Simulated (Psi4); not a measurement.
SSi, triplet, geometry from GFN2-xTB (the spin is typed, not shown lowest). Base run: HF/def2-SV(P) run with Psi4 1.11.

The Psi4 input:
```
memory 2 GB

molecule mol {
0 3
  Si   -0.000000   -0.000000   -1.119673
  S     0.000000    0.000000    0.979714
}

set basis def2-sv(p)
set reference uhf

energy('scf')
print_variables()
```

Each row names what was changed in the base input (with any setting that the change needs).

```
change                                                            ΔE vs base (eV)   <S^2>  SCF cycles
----------------------------------------------------------------  ---------------  ------  ----------
base                                                                         0.00   2.032          15
charge = -1; multiplicity = 2; reference = restricted open-shell            -2.50       -           9
charge = 1; multiplicity = 4; reference = restricted open-shell              8.83       -          10
charge = 0; multiplicity = 1                                                  ___     ___           8
charge = 1; multiplicity = 2                                                 7.16   0.859          17
charge = 2; multiplicity = 3; reference = restricted open-shell             23.12       -          11
charge = 0; multiplicity = 5                                                 0.92   6.010          10
reference = restricted open-shell                                            0.20       -          10
charge = 0; multiplicity = 7                                                 6.49  12.010           9
charge = -1; multiplicity = 2                                               -2.60   0.778          13
charge = 0; multiplicity = 7; reference = restricted open-shell              6.63       -           8
charge = 1; multiplicity = 2; reference = restricted open-shell               ___       -           9
charge = 2; multiplicity = 3                                                  ___     ___          13
charge = 1; multiplicity = 4                                                  ___     ___          11
```

Question: Complete the blanks.

Answer: 
- charge = 0; multiplicity = 1, ΔE vs base (eV): -2.46
- charge = 0; multiplicity = 1, <S^2>: 0.000
- charge = 1; multiplicity = 2; reference = restricted open-shell, ΔE vs base (eV): 6.25
- charge = 2; multiplicity = 3, ΔE vs base (eV): 22.83
- charge = 2; multiplicity = 3, <S^2>: 2.051
- charge = 1; multiplicity = 4, ΔE vs base (eV): 8.65
- charge = 1; multiplicity = 4, <S^2>: 3.772

Open shells are given as the SCF converged; they aren't shown to be the lowest states, and a large step between rows can be another state. For the doublet cation the unrestricted run (7.16 eV) lies above the restricted open-shell one (6.25 eV). UHF cannot lie above ROHF for the same state, so that unrestricted run converged on a higher state.

All states are at the same geometry, so the differences are vertical. Another spin state of an ion may lie lower. Anions depend strongly on diffuse functions, and one that lies above the neutral species isn't bound at this level. A row whose <S^2> is well above S(S+1) is a mixture of spin states.
